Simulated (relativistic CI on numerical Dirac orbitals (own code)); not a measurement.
Forbidden lines of Cn LXXV

Computed by Dirac-Coulomb-Breit CI, orbitals from a KLI potential per configuration, model QED (radiative potential, 1s self-energy scaled to tabulated hydrogen-like ionisation energies up to Z = 110 and extrapolated), unscaled Slater integrals (own radial code, finite nucleus).

Configurations in the expansion (outside the closed core [Ar] 3d10): 4s2.4p6.4d2, 4s2.4p6.4d.4f, 4s2.4p5.4d3, 4s2.4p5.4d2.4f, 4s.4p6.4d3, 4s.4p6.4d2.4f, 4s2.4p6.4f.5s, 4s2.4p6.4d.5s, 4s2.4p6.4d.5p, 4s2.4p6.4f2, 4s2.4p5.4f3, 4s.4p6.4f3, 4s2.4p6.4f.5p, 4s2.4p5.4f2.5p, 4s.4p6.4f2.5p. Double excitations out of closed p, d and f shells are left out; levels of such configurations are missing from the list, as are those of other unlisted configurations, and high levels can miss mixing partners.

```
λ vac (Å)                     Lower                     Upper  Type   A (s⁻¹)  log gf
   69.618      4s2.4p6.4d2 3P_1 [6]     4s2.4p6.4d2 1S_0 [13]    M1  5.68e+07   -4.38
   72.081    4s2.4p5.4d3 3G°_5 [19]    4s2.4p5.4d3 3H°_6 [57]    M1  4.09e+06   -4.38
   72.410      4s2.4p6.4d2 3F_3 [3]     4s2.4p6.4d2 1D_2 [12]    M1  6.22e+06   -4.61
   73.144      4s2.4p6.4d2 3F_2 [1]      4s2.4p6.4d2 3P_1 [6]    M1  2.40e+06   -5.24
   74.493      4s2.4p6.4d2 3F_2 [1]      4s2.4p6.4d2 3P_2 [4]    M1  1.67e+07   -4.16
   75.136      4s2.4p6.4d2 3F_3 [3]     4s2.4p6.4d2 3F_4 [11]    M1  3.60e+07   -3.56
   75.373    4s2.4p5.4d3 5G°_5 [45]    4s2.4p5.4d3 3H°_6 [90]    M1  2.69e+07   -3.53
   75.570      4s2.4p6.4d2 3P_2 [4]     4s2.4p6.4d2 1D_2 [12]    M1  2.90e+07   -3.91
   76.693    4s2.4p5.4d3 3H°_6 [21]    4s2.4p5.4d3 3I°_7 [49]    M1  1.35e+07   -3.75
   77.011      4s2.4p6.4d2 3P_1 [6]     4s2.4p6.4d2 1D_2 [12]    M1  1.32e+07   -4.23
   77.039    4s2.4p5.4d3 5G°_6 [47]    4s2.4p5.4d3 3H°_6 [90]    M1  2.69e+07   -3.51
   77.841      4s2.4p6.4d2 3F_2 [1]      4s2.4p6.4d2 3F_3 [3]    M1  3.70e+07   -3.63
   78.453    4s2.4p5.4d3 1H°_5 [28]    4s2.4p5.4d3 3H°_6 [57]    M1  8.63e+06   -3.99
   79.076    4s2.4p5.4d3 3G°_5 [19]    4s2.4p5.4d3 5G°_6 [47]    M1  7.24e+06   -4.05
   79.256    4s2.4p5.4d3 3H°_6 [21]    4s2.4p5.4d3 5G°_6 [47]    M1  2.30e+07   -3.55
   80.093      4s2.4p6.4d2 1G_4 [5]     4s2.4p6.4d2 3F_4 [11]    M1  1.13e+07   -4.01
   80.214    4s2.4p5.4d3 3G°_5 [52]    4s2.4p5.4d3 3H°_6 [90]    M1  9.77e+06   -3.91
   81.348      4s2.4p6.4d2 3P_0 [2]      4s2.4p6.4d2 3P_1 [6]    M1  2.08e+07   -4.21
   83.134  4s2.4p6.4d.4f 3H°_5 [42]  4s2.4p6.4d.4f 3H°_6 [85]    M1  2.22e+07   -3.52
   86.811    4s2.4p5.4d3 1H°_5 [28]    4s2.4p5.4d3 5G°_6 [47]    M1  6.40e+06   -4.03
```

Terms are leading LS components. Brackets give the number of a level in order of energy, since labels repeat. The list gives strong lines, with weight on those to low levels, among the lowest 200 of 1718 levels, so that lines to higher ones, which can be the strongest, are missing. Levels whose partners in the same complex of configurations lie outside the list can be far off, and so can their lines. Rates are taken at the computed energies, electric ones in the length gauge.

At this charge energies of transitions that change n are usually good to better than 1 %, and those within a shell (Δn = 0) to a few per cent.

(1) From the table, what is the radiative lifetime of 4s2.4p6.4d2 1D_2?

Results:

(1) The listed rates from this level add up to about 4.84e+07 s⁻¹, 100 % of its decay; with all channels τ = 2.06e-08 s.

LS names give the leading component of a level, which can be under half, so a name can repeat, a term be missing and a line seem to break the LS rules.

The calculation behind this took 1.5 s on one thread of Intel Xeon Platinum 8375C (Ice Lake). The host was shared with other jobs.
